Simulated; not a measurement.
Md40+, 61 electrons, occupied as [Kr] 4d10 4f14 5s1.

Calculated with a radial shooting solver on a logarithmic mesh with Libxc functionals: scalar-relativistic Kohn-Sham, exchange-only LDA, spin-polarised, spherical densities, point nucleus; open shells are filled with parallel spins first (spin-orbit coupling, left out, can overturn this in heavy ions).

Energy parts (eV):
part                   energy
total              -946917.31
kinetic            1175456.63
electron-nucleus  -2363731.93
Hartree             254394.91
exchange            -13036.93

Orbitals (lengths in bohr, moments of r in powers of bohr; r(max) is where P^2 peaks):
\begin{tabular}{lrrr}
orbital & occ. & eigenvalue (eV) & r(max) \\ \hline
1s up & 1 & -148020.9 & 0.006747 \\
1s down & 1 & -148020.2 & 0.006747 \\
2s up & 1 & -29856.25 & 0.04144 \\
2s down & 1 & -29855.85 & 0.04144 \\
2p up & 3 & -24106.10 & 0.03659 \\
2p down & 3 & -24105.73 & 0.03659 \\
3s up & 1 & -8764.462 & 0.1181 \\
3s down & 1 & -8764.080 & 0.1181 \\
3p up & 3 & -7201.402 & 0.1235 \\
3p down & 3 & -7201.023 & 0.1235 \\
3d up & 5 & -6057.296 & 0.1014 \\
3d down & 5 & -6056.925 & 0.1014 \\
4s up & 1 & -3302.981 & 0.2606 \\
4s down & 1 & -3302.314 & 0.2606 \\
4p up & 3 & -2786.721 & 0.2829 \\
4p down & 3 & -2785.871 & 0.2829 \\
4d up & 5 & -2345.867 & 0.2839 \\
4d down & 5 & -2344.868 & 0.2839 \\
4f up & 7 & -1910.034 & 0.2397 \\
4f down & 7 & -1909.076 & 0.2396 \\
5s up & 1 & -1661.891 & 0.5065 \\
5s down & 0 & -1657.218 & 0.5059 \\
\end{tabular}

The highest occupied level is 5s up at -1661.9 eV. The density falls to 0.001 e/bohr^3 at r = 1.07 bohr. Summed over all electrons, <r^2> = 3.777 bohr^2, which gives a Langevin (diamagnetic) susceptibility term of -2.99 x 10^-6 cm^3/mol. For comparison, the ionisation energy in NIST's Atomic Spectra Database is 1660 eV (theoretical). In exact Kohn-Sham theory the highest level is minus the ionisation energy, but local and semilocal functionals leave it too shallow, through self-interaction and a potential that decays too fast; potentials with the right tail come closer.

Run time: the calculation behind this took 0.22 s on one thread (processor not recorded).
